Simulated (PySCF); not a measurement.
Level of theory: B3LYP-D3(BJ)/def2-TZVP // BP86-D3(BJ)/def2-SVP (PySCF). Isolated molecules, 0 K electronic values unless said otherwise. One relaxed conformer stands for a flexible species; it need not be the lowest. B3LYP has the VWN-RPA correlation part, as in Gaussian. 

Reference species: [Ti(CH3)4] (neutral, multiplicity 1).

charge on the central atom (meta-Löwdin): 1.30 e
LUMO: -1.66 eV

Changed species: [Ti(CH3)(SH)3] (3 of 4 CH3 replaced by SH; the reference has 0 of 4 CH3 replaced by SH).

### Question
Predict the effect on the charge on the central atom (meta-Löwdin) and LUMO.

### Answer
the charge on the central atom (meta-Löwdin) falls by 0.21 e, to 1.09 e; the LUMO drops by 1.19 eV, to -2.85 eV.
